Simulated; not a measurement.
Consider the isomerisation: `C[O][Al]([NH2])[SiH3]` → `C[NH][AlH][O][SiH3]`.

Calculated with an electronic-structure code (gas phase, PBE0-D4/def2-TZVP geometries, no zero-point term in ΔE). CBS: MP2 limit from def2 TZ/QZ plus the TZ coupled-cluster correction, frozen cores. DFT in def2-TZVPP. Each species was taken in one conformer, which may not be the lowest.

CCSD(T)/CBS gives -1.25 eV.

(1) Another level gave -1.21 eV. Which?
A. r2SCAN-D4/def2-TZVPP
B. ωB97X-V/def2-TZVPP
C. CCSD/def2-TZVPP
D. PBE/def2-TZVPP

Largest T1 diagnostic among the species: 0.013.

Answers

(1) B. ωB97X-V -1.21, PBE -0.95, r2SCAN-D4 -1.16, CCSD/def2-TZVPP -1.27 eV.

In def2-TZVPP, CCSD(T) changes the Hartree–Fock value by +0.22 eV (the triples alone add +0.03 eV) and MP2 changes it by +0.10 eV. From PBE to PBE0 (25 % exact exchange), in def2-TZVPP and without D4, ΔE moves by −0.10 eV.

CCSD(T)/CBS has its own doubt, a few kJ/mol and more with outer-core shells, so smaller differences from it don't rank the levels.

Wall-clock times of runs on species here (13 atoms): PBE0-D4/def2-TZVPP single point (2 runs), 4.1 to 4.2 s each; CCSD(T)/def2-TZVPP single point (2 runs), 4.2 min each. They ran on 4 threads of Arm Neoverse V1. The hosts were shared with other jobs. The program was a development build.
